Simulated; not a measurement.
Reactions of Cl2FGeH3Si (`F[SiH](Cl)[GeH2][Cl]`).

Program: an electronic-structure code. Geometries: PBE0-D4/def2-TZVP. ΔE: electronic, gas phase. CCSD(T)/CBS is the MP2 limit (def2-TZVPP, def2-QZVPP) plus CCSD(T) − MP2 in def2-TZVPP, frozen cores. This one scheme is used for every species. DFT in def2-TZVPP. For Ge outer-core shells are correlated without core-valence functions, which leaves a few kJ/mol of doubt a bond. Scalar relativity is left out up to krypton. One conformer a species, not always the lowest.

| reaction | B2PLYP (eV) | MP2/CBS(def2) (eV) |
| --- | --- | --- |
| `F[SiH](Cl)[GeH2][Cl]` + `N=CS` → `S/C=[N]/[GeH2][Cl]` + `F[SiH2]Cl` | -0.13 | -0.18 |
| `F[SiH](Cl)[GeH2][Cl]` → `[F][GeH2][Cl]` + `[SiH]Cl` | 2.78 | 3.10 |
| `F[SiH](Cl)[GeH2][Cl]` + H₂ → `Cl[SiH2][GeH2][Cl]` + H–F | 1.18 | 1.18 |
| `F[SiH](Cl)[GeH2][Cl]` → `F[Si]Cl` + `[Cl][GeH3]` | 1.43 | 1.70 |
| `F[SiH](Cl)[GeH2][Cl]` + H₂ → `F[SiH2]Cl` + `[Cl][GeH3]` | -0.21 | -0.10 |
| `F[SiH](Cl)[GeH2][Cl]` + NH₃ → `N[SiH](F)Cl` + `[Cl][GeH3]` | -0.74 | -0.74 |
| `F[SiH](Cl)[GeH2][Cl]` + `C[SiH](S)Cl` → `C[Si@@H](Cl)S[Si@@H](F)Cl` + `[Cl][GeH3]` | -0.63 | -0.77 |
| `F[SiH](Cl)[GeH2][Cl]` + `O[SiH](Cl)CF` → `O[Si@H](Cl)[Si@H](F)Cl` + `F[CH2][GeH2][Cl]` | 0.37 | 0.36 |
| `F[SiH](Cl)[GeH2][Cl]` → `[Cl][GeH]` + `F[SiH2]Cl` | 1.09 | 1.32 |
| `F[SiH](Cl)[GeH2][Cl]` + `F[Si](F)(S)Cl` → `F[Si](F)(Cl)[S][GeH2][Cl]` + `F[SiH2]Cl` | -0.48 | -0.60 |

Give the CCSD(T)/CBS values in the same order. (An estimate is asked.)

The calculation gave: -0.09, 2.93, 1.14, 1.57, -0.13, -0.70, -0.68, 0.35, 1.22, -0.51 eV.

Largest T1 diagnostic: 0.014, for `F[Si]Cl`.

Wall-clock times of runs on species here (2 to 12 atoms): PBE0-D4/def2-TZVPP single point (21 runs), 0.05 to 4.8 s each on 2 to 4 threads, plus one NVIDIA H100 GPU for 2 of the runs; PBE0-D4/def2-TZVP relaxation (21 runs), 0.15 to 86 s each on 2 to 4 threads, plus one NVIDIA H100 GPU for 2 of the runs. They ran on various AMD EPYC and Arm Neoverse processors (where recorded). Some hosts and some GPUs were shared, and the program was a development build.
